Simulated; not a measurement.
Compare A (`[CH3][Al]([Cl])[O][SiH3]`) with its isomer B (`[SiH3]O[CH2][AlH][Cl]`).

Computed with an electronic-structure code on PBE0-D4/def2-TZVP structures; ΔE is electronic, products minus reactants. CCSD(T)/CBS is the MP2 limit (def2-TZVPP, def2-QZVPP) plus CCSD(T) − MP2 in def2-TZVPP, frozen cores. Functionals use def2-TZVPP. B3LYP here is the variant with VWN-RPA as its local correlation; programs differ in this. Each species was taken in one conformer, which may not be the lowest.

Which isomer does CCSD(T)/CBS put lower? Give the gap. (Best estimate.)

Computed: A, by 67.2 kcal/mol.

Give E(B) − E(A) in kcal/mol with B3LYP, PBE-D4, PBE0-D4, MP2/def2-TZVPP, B3LYP-D4, ωB97M-V, HF/def2-TZVPP. (Estimate.)

The program gave: B3LYP 67.6, PBE-D4 61.6, PBE0-D4 63.9, MP2/def2-TZVPP 69.2, B3LYP-D4 66.3, ωB97M-V 65.6, HF/def2-TZVPP 71.9. None reverses the order clearly.

Largest T1 diagnostic: 0.011.

The D4 term adds −1.3 kcal/mol with B3LYP and −0.6 kcal/mol with PBE0; it sums over pairs of atoms, weighted by their polarisabilities, and B3LYP, whose exchange is more repulsive, gets the larger term. From PBE to PBE0 (25 % exact exchange), in def2-TZVPP and without D4, E(B) − E(A) moves by +2.2 kcal/mol.

Wall-clock times of runs on species here (11 atoms): PBE-D4/def2-TZVPP single point (2 runs), 2.5 to 3.4 s each; B97M-V/def2-TZVPP single point, 9 s; MP2/def2-QZVPP single point (2 runs), 20 to 23 s each; PBE0-D4/def2-TZVP vibrational analysis, 3.7 min. They ran on 4 threads of Arm Neoverse V2 (where recorded). Some hosts were shared with other jobs. The program was a development build.
